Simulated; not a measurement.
A set of 12 reactions (substitution), with CCSD(T)/CBS values in kJ/mol:

```csv
reaction,ΔE
`Fc1ccccc1` + `CCS` → `CCSc1ccccc1` + H–F,-45.2
`CCC(C)(C)C` + H₂S → `CC(C)(C)CS` + CH₄,-3.5
`CC(C)C` + `[OH][Mg][Br]` → `C[O][Mg][Br]` + `CCC`,65.9
`O=C[Se][GeH3]` + `OC(F)(F)F` → `O=COC(F)(F)F` + `[GeH3][SeH]`,14.2
`[CH3][Al]1[CH2][Zn]1` + `SB(Cl)Cl` → `CSB(Cl)Cl` + `[CH2]1[AlH][Zn]1`,49.8
`C/C(F)=C(\F)C(F)(F)F` + `CCCO` → `CCCOC` + `F/C=C(\F)C(F)(F)F`,57.4
`CC(=O)[SeH]` + `OBCCl` → `COBCCl` + `O=C[SeH]`,95.7
`CC1=CC(C(F)(F)F)=[O+][Ti-]([OH])([OH])([F])[O]1` + `[OH][Ti]([F])([Cl])[Cl]` → `CC1=CC(C(F)(F)F)=[O+][Ti-]([F])([Cl])([Cl])[O]1` + `[OH][Ti]([OH])([OH])[F]`,16.3
`NC#CF` + CH₃OH → `COC#CN` + H–F,-63.8
`C[NH][In]([CH3])[F]` + `NCCN` → `CNCCN` + `C[NH][InH][F]`,54.7
`FC(F)(F)C1=CC(C(F)(F)F)=[O+][Ga-]([F])([Cl])[O]1` + `[OH][Ga]([F])[F]` → `FC(F)(F)C1=CC(C(F)(F)F)=[O+][Ga-]([F])([F])[O]1` + `[OH][Ga]([F])[Cl]`,-4.0
`B[Se]C=C` + `CCO` → `C=COCC` + `B[SeH]`,9.6
```

Isolated molecules relaxed with PBE0-D4/def2-TZVP; ΔE leaves out vibrations. CBS: MP2 limit from def2 TZ/QZ plus the TZ coupled-cluster correction, frozen cores. This one scheme is used for every species. Double bonds are as drawn, so ΔE can hold a change between cis and trans. Functionals use def2-TZVPP. B3LYP here is the variant with VWN-RPA as its local correlation; programs differ in this. def2 core potentials past Kr. For Br, Ga, Ge, In, Mg, Se, Ti outer-core shells are correlated without core-valence functions, which leaves a few kJ/mol of doubt a bond. Scalar relativity is left out up to krypton. One conformer a species, not always the lowest.

**Question.** Give the mean, mean absolute and largest difference (level minus CCSD(T)/CBS, kJ/mol) for: r2SCAN-D4, B3LYP-D4, ωB97X-V, B2PLYP, r2SCAN, PBE0, HF/def2-TZVPP, MP2/def2-TZVPP, SCS-MP2/def2-TZVPP, CCSD(T)/def2-TZVPP, HF/def2-QZVPP, SCS-MP2/def2-QZVPP, HF/CBS(def2), CCSD/CBS(def2). (An estimate is asked.)

**Answer.** The program gave:
```
             level  mean  mean absolute  largest
         r2SCAN-D4  -0.1            4.4     16.8
          B3LYP-D4  -2.0            5.4     14.6
           ωB97X-V  -1.2            6.5     21.9
            B2PLYP  -0.3            4.7     18.2
            r2SCAN   0.4            4.9     21.2
              PBE0   0.2            5.0     22.2
     HF/def2-TZVPP  -3.3           13.9     47.5
    MP2/def2-TZVPP   0.5            4.2    -14.5
SCS-MP2/def2-TZVPP  -0.6            2.0     -5.4
CCSD(T)/def2-TZVPP  -0.2            2.6      6.3
     HF/def2-QZVPP  -3.5           14.2     47.3
SCS-MP2/def2-QZVPP  -0.5            1.6     -3.4
      HF/CBS(def2)  -3.5           14.2     47.3
    CCSD/CBS(def2)   0.2            2.0      7.5
```

The largest T1 diagnostic in the set is 0.024, for `[OH][Ti]([F])([Cl])[Cl]` (customary mark 0.02).

CCSD(T)/CBS is a level of theory with its own doubt, and the functionals carry their triple-zeta basis error, so these figures describe this set and don't rank the functionals.

Wall-clock times of runs on species here (2 to 20 atoms): PBE0-D4/def2-TZVPP single point (47 runs), 0.15 to 11 s each on 2 to 11 threads, plus one NVIDIA H100 GPU for 8 of the runs; r2SCAN-D4/def2-TZVPP single point (47 runs), 0.45 to 9.5 s each on 2 to 11 threads, plus one NVIDIA H100 GPU for 8 of the runs; wB97X-V/def2-TZVPP single point (47 runs), 0.4 to 15 s each on 2 to 11 threads, plus one NVIDIA H100 GPU for 8 of the runs; MP2/def2-QZVPP single point (40 runs), 4.4 to 42 s each on 2 to 11 threads, plus one NVIDIA H100 GPU for 9 of the runs; PBE0-D4/def2-TZVP relaxation (47 runs), 0.6 s to 1.7 min each on 2 to 11 threads, plus one NVIDIA H100 GPU for 9 of the runs; PBE0-D4/def2-TZVP vibrational analysis (38 runs), 1.2 s to 4.7 min each on 2 to 8 threads, plus one NVIDIA H100 GPU for 2 of the runs. They ran on various AMD EPYC, Arm Neoverse and Intel Xeon processors (where recorded). Some hosts and some GPUs were shared with other jobs. The program was a development build.
